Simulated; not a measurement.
Trend from Hf4+ to Rn4+: ionisation energy by Delta-SCF between NIST ground configurations, and size. Calculated with a radial shooting solver on a logarithmic mesh with Libxc functionals: Dirac Kohn-Sham, LDA (Slater exchange, Perdew-Wang correlation), spin-unpolarised, spherical densities, point nucleus; open shells fill j = l - 1/2 first.

species,configuration,configuration of the ion,IE (eV),NIST (eV),kind,-e(HOMO) (eV),outermost,<r> outermost (bohr),r at 0.001 e/bohr^3 (bohr)
Hf4+,[Xe] 4f14,[Xe] 4f13,69.140,68.37,semi-emp.,57.426 (4f7/2),5p3/2,1.33,2.88
Ta4+,[Xe] 4f14 5d1,[Xe] 4f14,48.404,48.27,semi-emp.,41.924 (5d3/2),5d3/2,1.71,3.05
W4+,[Xe] 4f14 5d2,[Xe] 4f14 5d1,50.974,51.6,semi-emp.,44.299 (5d3/2),5d3/2,1.64,3.13
Re4+,[Xe] 4f14 5d3,[Xe] 4f14 5d2,53.510,52,theory,46.641 (5d3/2),5d3/2,1.58,3.16
Os4+,[Xe] 4f14 5d4,[Xe] 4f14 5d3,56.019,55,theory,48.958 (5d3/2),5d3/2,1.52,3.16
Ir4+,[Xe] 4f14 5d5,[Xe] 4f14 5d4,56.919,57,theory,49.808 (5d5/2),5d5/2,1.50,3.15
Pt4+,[Xe] 4f14 5d6,[Xe] 4f14 5d5,59.341,56,theory,52.040 (5d5/2),5d5/2,1.45,3.13
Au4+,[Xe] 4f14 5d7,[Xe] 4f14 5d6,61.743,60,theory,54.253 (5d5/2),5d5/2,1.40,3.10
Hg4+,[Xe] 4f14 5d8,[Xe] 4f14 5d7,64.127,61.2,exp.,56.449 (5d5/2),5d5/2,1.36,3.07
Tl4+,[Xe] 4f14 5d9,[Xe] 4f14 5d8,66.498,62.6,exp.,58.632 (5d5/2),5d5/2,1.32,3.04
Pb4+,[Xe] 4f14 5d10,[Xe] 4f14 5d9,68.856,68.8,semi-emp.,60.804 (5d5/2),5d5/2,1.28,3.01
Bi4+,[Xe] 4f14 5d10 6s1,[Xe] 4f14 5d10,57.037,54.86,exp.,51.412 (6s1/2),6s1/2,1.95,3.19
Po4+,[Hg],[Xe] 4f14 5d10 6s1,60.181,57,theory,54.324 (6s1/2),6s1/2,1.88,3.27
At4+,[Hg] 6p1,[Hg],51.044,50.390,semi-emp.,45.617 (6p1/2),6p1/2,2.03,3.40
Rn4+,[Hg] 6p2,[Hg] 6p1,53.985,53,theory,48.346 (6p1/2),6p1/2,1.96,3.44

Reference values: NIST Atomic Spectra Database (exp. = measured, semi-emp. = semi-empirical, theory = theoretical value adopted there). Spin polarisation and multiplet splitting are left out, so open shells lie too high by an amount that depends on their filling.

Beside tabulated values, note that spin-unpolarised runs miss the spin-polarisation part of the exchange energy of open shells.

Cost: 30 timed runs behind this needed 0.13 to 0.15 s of wall time each (median 0.13 s), on one thread (processor not recorded).
